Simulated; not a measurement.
Species: Bk4+. Configuration: [Rn] 5f7. All-electron calculation, scalar-relativistic Kohn-Sham, SCAN, spin-unpolarised, spherical densities, finite nucleus; meta-GGA in the generalised Kohn-Sham scheme; Fermi nuclear charge, rms radius 5.82 fm (estimated from 0.836 A^(1/3) + 0.57 fm). Program: a radial shooting solver on a logarithmic mesh with Libxc functionals.

Normalised radial functions P(r) = r R(r), r in bohr:

r,4f,6p
0.0005166,0.0000,0.0010
0.0007057,0.0000,0.0016
0.0009564,0.0000,0.0026
0.001307,0.0000,0.0043
0.001771,0.0000,0.0070
0.002419,0.0000,0.0113
0.003305,0.0000,0.0182
0.004479,0.0000,0.0287
0.006119,0.0001,0.0449
0.008293,0.0003,0.0678
0.01133,0.0008,0.0993
0.01548,0.0025,0.1365
0.02098,0.0070,0.1693
0.02866,0.0199,0.1796
0.03884,0.0523,0.1384
0.05306,0.1315,0.0217
0.07249,0.3019,-0.1447
0.09824,0.6059,-0.2467
0.1342,1.0679,-0.1424
0.1819,1.5599,0.1549
0.2485,1.8491,0.3459
0.3395,1.6826,0.0862
0.4601,1.1349,-0.3936
0.6286,0.5202,-0.4369
0.8519,0.1563,0.1558
1.164,0.0253,0.8144
1.59,0.0019,0.9232
2.155,0.0001,0.5789
2.944,0.0000,0.2016
3.99,0.0000,0.0370
5.45,0.0000,0.0027
7.446,0.0000,0.0001

4f: eigenvalue -541.18 eV, 0 radial nodes, <r> = 0.321 bohr, 90 % of the charge inside 0.495 bohr. 6p: eigenvalue -64.808 eV, 4 radial nodes at r = 0.0554, 0.157, 0.358, 0.800 bohr, <r> = 1.58 bohr, 90 % of the charge inside 2.25 bohr.

Empty levels of this run are not shown, since the potential may be unsettled where no density lies.

Time and hardware: the calculation behind this took 0.16 s (wall time) on one thread (processor not recorded).
